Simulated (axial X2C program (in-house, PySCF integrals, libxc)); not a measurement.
# Spin–orbit effects down a group: molecules with Be (ions), MP2

All values come from calculations with an in-house relativistic program for diatomic molecules, spin-free (one-electron X2C) or two-component (2c: spin–orbit coupling with atomic mean-field Coulomb and Gaunt terms, which also bring small scalar terms), in Dyall basis sets with cores contracted in-house; open shells are unrestricted.

Basis sets: At dyall-cv3z, Be dyall-cv3z, Br dyall-cv3z, Cl dyall-av3z, F dyall-av3z, I dyall-cv3z. Frozen shells (counts by l): BeF⁺ F 1s, Be 1s, 8 electrons correlated; BeCl⁺ Cl 2s1p, Be 1s, 8 electrons correlated; BeBr⁺ Br 3s2p1d, Be 1s, 8 electrons correlated; BeI⁺ I 4s3p2d, Be 1s, 8 electrons correlated; BeAt⁺ At 5s4p3d1f, Be 1s, 8 electrons correlated. Where the outer core of a metal is frozen, bonds come out longer and ionisation energies lower.

```
molecule  spin-free state  Re (Å)  ωe (cm⁻¹)  De (eV)  2c state  Re 2c (Å)  ωe 2c (cm⁻¹)  De 2c (eV)
    BeF⁺   M_S = 0, Λ = 0   1.325     1429.3     6.30     Ω = 0      1.326        1429.3        6.29
   BeCl⁺   M_S = 0, Λ = 0   1.727     1016.1     4.52     Ω = 0      1.727        1015.8        4.48
   BeBr⁺   M_S = 0, Λ = 0   1.868      875.1     3.99     Ω = 0      1.869         873.4        3.85
    BeI⁺                ?       ?          ?        ?         ?          ?             ?           ?
   BeAt⁺   M_S = 0, Λ = 0   2.161      704.0     3.27     Ω = 0      2.199         631.1        2.65
```

**Question.** Estimate the 2c Re and ωe of BeI⁺ as the mean of its neighbours in the table.

**Answer.** Re ≈ 2.034 Å, ωe ≈ 752.2 cm⁻¹. The MP2 runs give the row below, so the estimate misses by -0.045 Å and 0.5 cm⁻¹.

| molecule | spin-free state | Re (Å) | ωe (cm⁻¹) | De (eV) | 2c state | Re 2c (Å) | ωe 2c (cm⁻¹) | De 2c (eV) |
| --- | --- | --- | --- | --- | --- | --- | --- | --- |
| BeI⁺ | M_S = 0, Λ = 0 | 2.075 | 761.3 | 3.48 | Ω = 0 | 2.079 | 751.7 | 3.21 |

Fragments in 2c: F + Be+, Cl + Be+, Br + Be+, I + Be+, At + Be+. Each entry is the lowest single determinant of a limited PBE0 search at one distance. De goes to single-determinant-based atoms at the same level (for ions the charge split of lowest energy) and is withheld (n/a) where an atom does not fit its ground term or J level. Main or longest-lived isotopes.

Cost: 10 timed runs behind this (inputs of 2 atoms) took 1.1 to 8 s of wall time each (median 2.6 s), on one thread of Arm Neoverse V1 or Intel Xeon Platinum 8488C (Sapphire Rapids). The hosts were shared, so the times are rough.
